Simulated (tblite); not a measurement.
Compound: C2H10O2Si2.
SMILES with atom numbers: `[CH3:1][SiH2:2][O:3][CH2:4][O:5][SiH3:6]` (hydrogens: H7, H8, H9 on C1; H10, H11 on Si2; H12, H13 on C4; H14, H15, H16 on Si6)

Cartesian coordinates in Å at the GFN2-xTB level; atoms count from 1:
```xyz
16
C2H10O2Si2 angstrom
C     -1.7309    1.1062    0.3919
Si    -1.6702   -0.7667    0.0855
O     -0.1646   -1.3762   -0.1335
C      0.8764   -1.3673    0.7626
O      1.3641   -0.1039    1.0077
Si     2.0627    0.8970   -0.0730
H     -2.7516    1.4520    0.5284
H     -1.1662    1.3820    1.2797
H     -1.3080    1.6591   -0.4434
H     -2.2190   -1.1667   -1.2041
H     -2.2970   -1.4478    1.2281
H      1.6688   -2.0081    0.3464
H      0.5550   -1.7825    1.7298
H      2.2643    2.0368    0.8080
H      3.3062    0.3016   -0.5720
H      1.2023    1.1934   -1.2185
```

Computed with GFN2-xTB (tblite): harmonic, unscaled wavenumbers at the GFN2-xTB geometry, gas phase. Against measured fundamentals such values can be off by several per cent, at times by over 20. Modes of hydrogen on silicon can be 10 to 20 % off. One conformer, not necessarily the lowest.

Harmonic wavenumbers (cm⁻¹): 37.3, 72.9, 88.3, 124.8, 143.1, 178.8, 207.7, 260.9, 472.6, 525.4, 614.2, 643.1, 659.2, 686.5, 731.0, 739.2, 753.4, 760.1, 790.8, 801.9, 823.9, 837.0, 853.0, 1102.2, 1113.9, 1140.0, 1264.8, 1369.9, 1375.2, 1476.7, 1483.9, 1499.1, 2187.8, 2224.1, 2263.9, 2309.1, 2338.3, 2860.0, 2892.1, 3025.0, 3029.4, 3043.6.

A = 3632, B = 1425, C = 1154 MHz; mass 122.022 u (most abundant isotopes); point group C1, symmetry number 1.

Q: What is the zero-point energy?

A: Half the sum of the wavenumbers: 24902 cm⁻¹ = 297.90 kJ/mol.

Q: Give the ideal-gas entropy at 298.15 K and 1 bar in the rigid-rotor, harmonic-oscillator model (classical rotation).

A: Translation 168.77, rotation 118.73, vibration 125.93: S = 413.4 J/(mol K).

Q: And Cp and H(298.15 K) − H(0)?

A: Cp = 154.22 J/(mol K), of which vibrations give 120.96 (their classical limit is 42 R = 349.2); H(298.15 K) − H(0) = 28.86 kJ/mol without the zero-point energy, 18.95 from vibrations.

Q: What must be added to the electronic energy to get the Gibbs energy at 298.15 K and 1 bar?

A: ZPE + [H(298.15 K) − H(0)] − T·S = 297.90 + 28.86 − 123.27 = 203.49 kJ/mol.

Q: How do the functions run with temperature in this model?

A: 
| T (K) | S (J/(mol K)) | Cp (J/(mol K)) | H − H(0) (kJ/mol) | G − H(0) (kJ/mol) | ln q(vib) |
| --- | --- | --- | --- | --- | --- |
| 150 | 329.4 | 97.7 | 10.26 | -39.15 | 3.56 |
| 250 | 387.9 | 135.7 | 21.88 | -75.11 | 6.26 |
| 400 | 463.8 | 188.9 | 46.40 | -139.11 | 10.07 |
| 600 | 550.6 | 239.2 | 89.54 | -240.79 | 14.89 |
| 900 | 657.5 | 287.4 | 169.13 | -422.59 | 21.47 |

q(vib) and H(0) count from the zero-point level.

Q: Which modes carry the vibrational entropy at 298.15 K?

A: 37.3 cm⁻¹: 22.58; 72.9 cm⁻¹: 17.04; 88.3 cm⁻¹: 15.47; 124.8 cm⁻¹: 12.66; 143.1 cm⁻¹: 11.56; 178.8 cm⁻¹: 9.79 J/(mol K); the other 36 give 36.83 together.

Hindered rotation and anharmonicity are outside this model. Other conformers, if any are populated, would add a mixing term that is left out. The structure is chiral; the term R ln 2 for an equal mix with its mirror image is left out.

Hardware: Arm Neoverse V1, one thread, no GPU, on a shared host. Cost: 0.53 s wall. This covers the Hessian and the dipole derivatives.
